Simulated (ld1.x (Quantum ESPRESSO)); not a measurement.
## PBEsol TM dataset for titanium, scalar-relativistic all-electron reference.

titanium, norm-conserving Troullier–Martins (Kleinman–Bylander form), made with ld1.x (Quantum ESPRESSO) 7.5 (PBEsol, scalar-relativistic). Core [Ar], reference 3d2 4s2 4p0. Waves: 4s (bound): rc 2.75 bohr; 4p (bound, empty): rc 4.15 bohr; 3d (bound): rc 1.10 bohr. Local part: the d channel. Core correction: a·sin(br)/r model core inside 1.05 bohr.

All-electron outer shells of the reference configuration (PBEsol, scalar-relativistic, ld1.x):

```json
{"shell": "3s", "level (eV)": "-62.45", "outermost node (bohr)": "0.40", "outermost maximum (bohr)": "0.87"}
{"shell": "3p", "level (eV)": "-38.77", "outermost node (bohr)": "0.37", "outermost maximum (bohr)": "0.90"}
{"shell": "4s", "level (eV)": "-4.48", "outermost node (bohr)": "1.24", "outermost maximum (bohr)": "2.92"}
{"shell": "3d", "level (eV)": "-4.27", "outermost node (bohr)": "–", "outermost maximum (bohr)": "0.98"}
{"shell": "4p", "level (eV)": "-1.45", "outermost node (bohr)": "1.39", "outermost maximum (bohr)": "3.80"}
```

Task: Does the generator finish with these settings?

Result: Yes, a potential is produced and its reference levels are reproduced.

Task: Estimate the cutoffs (Ry, on a coarse ladder) from which the occupation-weighted sum of valence levels, in a spherical-Bessel basis at the reference potential, stays within 10 and 1 mRy of its value at 400 Ry.

Result: 140 Ry and 160 Ry.

Task: What does a ghost test show?

Result: Ghost states, extra bound levels that the all-electron valence spectrum of the same l lacks: s at -312.6 eV, p at -124.7 eV. A true bound ghost makes a file unfit for plane-wave use. The logarithmic derivative shows an extra or strongly shifted pseudo pole above the reference energy (s near 0.78 Ry).

Task: Which valence shell sets the plane-wave cutoff?

Result: 3d: its level needs 140 Ry to come within 1 mRy, against 12 Ry for 4s.

Its largest configuration-test error is -467 meV (3d1 4s0 4p0). 1 of 7 tests not solved or not reliable. Not counted: 3d1 4s2 4p1 (solver errors, printed error -60.2 eV).

Timing: the run behind this needed 3.4 s (wall time) on one thread (processor not recorded).
